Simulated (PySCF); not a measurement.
PySCF input (HF/def2-TZVPD):

```python
from pyscf import gto, scf, dft

mol = gto.M(
    atom='''
    F    -1.05585906   -0.76533422   -0.06923372
    O     0.75895965    0.15060829   -1.57133207
    H     0.76047728    1.02197646   -1.16283373
    H     0.01375699   -0.30736923   -1.04543384
    O     0.24135881    0.57446761    1.63692393
    H     1.10263810    0.32849352    1.28500004
    H    -0.37668857    0.04430007    1.02163606
    ''',
    basis='def2-tzvpd',
    charge=-1,
    spin=0,
    verbose=4,
)

mf = scf.RHF(mol).density_fit(auxbasis='def2-universal-jkfit')
mf.conv_tol = 1e-9
mf.max_cycle = 100
mf.max_memory = 1500
mf.kernel()
if not mf.converged:
    mf = mf.newton()
    mf.kernel(mf.make_rdm1())
mf.analyze()
```

Output:

```
PySCF version 2.14.0

[INPUT] verbose = 4
[INPUT] num. atoms = 7
[INPUT] num. electrons = 30
[INPUT] charge = -1
[INPUT] spin (= nelec alpha-beta = 2S) = 0
[INPUT] symmetry False subgroup None
[INPUT] Mole.unit = angstrom
[INPUT] Symbol           X                Y                Z      unit          X                Y                Z       unit  Magmom
[INPUT]  1 F     -1.055859060000  -0.765334220000  -0.069233720000 AA   -1.995284449541  -1.446272069558  -0.130832769385 Bohr   0.0
[INPUT]  2 O      0.758959650000   0.150608290000  -1.571332070000 AA    1.434225878096   0.284608420189  -2.969387263046 Bohr   0.0
[INPUT]  3 H      0.760477280000   1.021976460000  -1.162833730000 AA    1.437093783154   1.931255615153  -2.197437278106 Bohr   0.0
[INPUT]  4 H      0.013756990000  -0.307369230000  -1.045433840000 AA    0.025996943398  -0.580843663818  -1.975583638952 Bohr   0.0
[INPUT]  5 O      0.241358810000   0.574467610000   1.636923930000 AA    0.456102048651   1.085586450333   3.093337914447 Bohr   0.0
[INPUT]  6 H      1.102638100000   0.328493520000   1.285000040000 AA    2.083684023511   0.620762786494   2.428298145655 Bohr   0.0
[INPUT]  7 H     -0.376688570000   0.044300070000   1.021636060000 AA   -0.711838231554   0.083714999599   1.930612352380 Bohr   0.0

nuclear repulsion = 74.7539856493226
number of shells = 62
number of NR pGTOs = 209
number of NR cGTOs = 156
basis = def2-tzvpd
ecp = {}

******** <class 'pyscf.df.df_jk.DFRHF'> ********
method = DFRHF
initial guess = minao
damping factor = 0
level_shift factor = 0
DIIS = <class 'pyscf.scf.diis.CDIIS'>
diis_start_cycle = 1
diis_space = 8
diis_damp = 0
SCF conv_tol = 1e-09
SCF conv_tol_grad = None
SCF max_cycles = 100
direct_scf = False
Set gradient conv threshold to 3.16228e-05
Initial guess from minao.
******** <class 'pyscf.df.df.DF'> ********
auxbasis = def2-universal-jkfit
init E= -250.935612206778
  HOMO = -0.466700739542154  LUMO = 0.0389062154224108  gap/eV = 13.75827
cycle= 1 E= -251.516516501316  delta_E= -0.581  |g|= 0.842  |ddm|= 1.33
  HOMO = -0.15169925224274  LUMO = 0.216707044953191  gap/eV = 10.02485
cycle= 2 E= -251.596415292324  delta_E= -0.0799  |g|= 0.574  |ddm|= 0.668
  HOMO = -0.280845150895181  LUMO = 0.219373594623484  gap/eV = 13.61165
cycle= 3 E= -251.642388544494  delta_E= -0.046  |g|= 0.0349  |ddm|= 0.225
  HOMO = -0.281228652373019  LUMO = 0.221414046819288  gap/eV = 13.67760
cycle= 4 E= -251.64277857436  delta_E= -0.00039  |g|= 0.0144  |ddm|= 0.0329
  HOMO = -0.28520560760867  LUMO = 0.221555826086008  gap/eV = 13.78968
cycle= 5 E= -251.642835607987  delta_E= -5.7e-05  |g|= 0.00625  |ddm|= 0.0127
  HOMO = -0.285450372169254  LUMO = 0.221489169448306  gap/eV = 13.79453
cycle= 6 E= -251.642844961534  delta_E= -9.35e-06  |g|= 0.0011  |ddm|= 0.00434
  HOMO = -0.285423727872267  LUMO = 0.22151369488827  gap/eV = 13.79447
cycle= 7 E= -251.642845623128  delta_E= -6.62e-07  |g|= 0.000212  |ddm|= 0.00167
  HOMO = -0.285460701054112  LUMO = 0.221519118774244  gap/eV = 13.79562
cycle= 8 E= -251.642845652981  delta_E= -2.99e-08  |g|= 4.81e-05  |ddm|= 0.000352
  HOMO = -0.285463216603939  LUMO = 0.221520645339418  gap/eV = 13.79573
[...]
cycle= 10 E= -251.642845654654  delta_E= -8.7e-11  |g|= 2.67e-06  |ddm|= 2.38e-05
  HOMO = -0.28546203622819  LUMO = 0.221520858141641  gap/eV = 13.79571
Extra cycle  E= -251.642845654656  delta_E= -2.5e-12  |g|= 1.31e-06  |ddm|= 3.96e-06
converged SCF energy = -251.642845654656
**** SCF Summaries ****
Total Energy =                        -251.642845654656497
Nuclear Repulsion Energy =              74.753985649322573
One-electron Energy =                 -506.083240720095318
Two-electron Energy =                  179.686409416116220
Two-electron Coulomb Energy =          207.872218514253206
DFT Exchange-Correlation Energy =      -28.185809098136986
HOMO-LUMO gap [eV] =                    13.795707244234350
**** MO energy ****
MO #1   energy= -25.9423821059684  occ= 2
MO #2   energy= -20.3490783932425  occ= 2
MO #3   energy= -20.3490752045941  occ= 2
MO #4   energy= -1.21580087855135  occ= 2
MO #5   energy= -1.1246904294983   occ= 2
MO #6   energy= -1.12455887780015  occ= 2
MO #7   energy= -0.493709317699972 occ= 2
MO #8   energy= -0.491389612894571 occ= 2
MO #9   energy= -0.404408472007668 occ= 2
MO #10  energy= -0.386885084046872 occ= 2
MO #11  energy= -0.310601332926573 occ= 2
MO #12  energy= -0.300735015578431 occ= 2
MO #13  energy= -0.290956876222731 occ= 2
MO #14  energy= -0.285474382073073 occ= 2
MO #15  energy= -0.28546203622819  occ= 2
MO #16  energy= 0.221520858141641  occ= 0
MO #17  energy= 0.227887390743367  occ= 0
MO #18  energy= 0.239280191735807  occ= 0
MO #19  energy= 0.246702913923975  occ= 0
MO #20  energy= 0.267433372427311  occ= 0
MO #21  energy= 0.272286532920773  occ= 0
MO #22  energy= 0.275434811449979  occ= 0
MO #23  energy= 0.311412493193127  occ= 0
MO #24  energy= 0.329646969150861  occ= 0
MO #25  energy= 0.350253096510577  occ= 0
MO #26  energy= 0.372695864263362  occ= 0
MO #27  energy= 0.410989888475976  occ= 0
MO #28  energy= 0.412090445893004  occ= 0
MO #29  energy= 0.458059316208951  occ= 0
MO #30  energy= 0.480312086556488  occ= 0
MO #31  energy= 0.494176724040619  occ= 0
MO #32  energy= 0.514915498801459  occ= 0
MO #33  energy= 0.523599083704885  occ= 0
MO #34  energy= 0.549031001340096  occ= 0
MO #35  energy= 0.558949218693921  occ= 0
MO #36  energy= 0.560759417785343  occ= 0
MO #37  energy= 0.583698854204509  occ= 0
MO #38  energy= 0.596752455316084  occ= 0
MO #39  energy= 0.620034232135314  occ= 0
MO #40  energy= 0.650309458797062  occ= 0
MO #41  energy= 0.684571029747047  occ= 0
MO #42  energy= 0.694383043723034  occ= 0
MO #43  energy= 0.716826627891858  occ= 0
MO #44  energy= 0.729830936546741  occ= 0
MO #45  energy= 0.761278762570242  occ= 0
MO #46  energy= 0.763942073207538  occ= 0
MO #47  energy= 0.775808583499867  occ= 0
MO #48  energy= 0.800722600775164  occ= 0
MO #49  energy= 0.8254510720162    occ= 0
MO #50  energy= 0.842444251153756  occ= 0
MO #51  energy= 0.864372744859571  occ= 0
MO #52  energy= 0.86937570439145   occ= 0
MO #53  energy= 0.899987871586231  occ= 0
MO #54  energy= 0.942593839199142  occ= 0
MO #55  energy= 0.97915199969849   occ= 0
MO #56  energy= 1.01108023391487   occ= 0
MO #57  energy= 1.03084420436177   occ= 0
MO #58  energy= 1.04230307252407   occ= 0
MO #59  energy= 1.07915387138575   occ= 0
MO #60  energy= 1.08664876154668   occ= 0
MO #61  energy= 1.09096566165893   occ= 0
MO #62  energy= 1.12028797342233   occ= 0
MO #63  energy= 1.16878012287495   occ= 0
MO #64  energy= 1.19470967473791   occ= 0
MO #65  energy= 1.2317479996434    occ= 0
MO #66  energy= 1.24204731506969   occ= 0
MO #67  energy= 1.29567035906853   occ= 0
MO #68  energy= 1.31403798928934   occ= 0
MO #69  energy= 1.32589065165605   occ= 0
MO #70  energy= 1.42484530655634   occ= 0
MO #71  energy= 1.50030219070942   occ= 0
MO #72  energy= 1.53336353647959   occ= 0
MO #73  energy= 1.66976778194093   occ= 0
MO #74  energy= 1.71329967517073   occ= 0
MO #75  energy= 1.96902928598397   occ= 0
MO #76  energy= 2.02406379793609   occ= 0
MO #77  energy= 2.02975762303324   occ= 0
MO #78  energy= 2.04562670501097   occ= 0
MO #79  energy= 2.10387236197102   occ= 0
MO #80  energy= 2.14058422989567   occ= 0
MO #81  energy= 2.24271444268067   occ= 0
MO #82  energy= 2.25223358738212   occ= 0
MO #83  energy= 2.3393512653727    occ= 0
MO #84  energy= 2.38389519500839   occ= 0
MO #85  energy= 2.39861921829525   occ= 0
MO #86  energy= 2.52095370152228   occ= 0
MO #87  energy= 2.62412795316292   occ= 0
MO #88  energy= 2.63343613781573   occ= 0
MO #89  energy= 2.69726316955951   occ= 0
MO #90  energy= 2.73079474528835   occ= 0
MO #91  energy= 2.83808083578183   occ= 0
MO #92  energy= 2.84296249693463   occ= 0
MO #93  energy= 2.87953951375704   occ= 0
MO #94  energy= 2.90860101920331   occ= 0
MO #95  energy= 2.93951253413387   occ= 0
MO #96  energy= 2.94454980110929   occ= 0
MO #97  energy= 2.95378892342613   occ= 0
MO #98  energy= 3.08694757633492   occ= 0
MO #99  energy= 3.10358282760112   occ= 0
MO #100 energy= 3.2063015259073    occ= 0
MO #101 energy= 3.25981710871025   occ= 0
MO #102 energy= 3.37472886922007   occ= 0
MO #103 energy= 3.38665145569314   occ= 0
MO #104 energy= 3.47188797507669   occ= 0
MO #105 energy= 3.53457186179974   occ= 0
MO #106 energy= 3.6113357662683    occ= 0
MO #107 energy= 3.62321839698066   occ= 0
[...]
```

It need not be the lowest isomer of its formula.
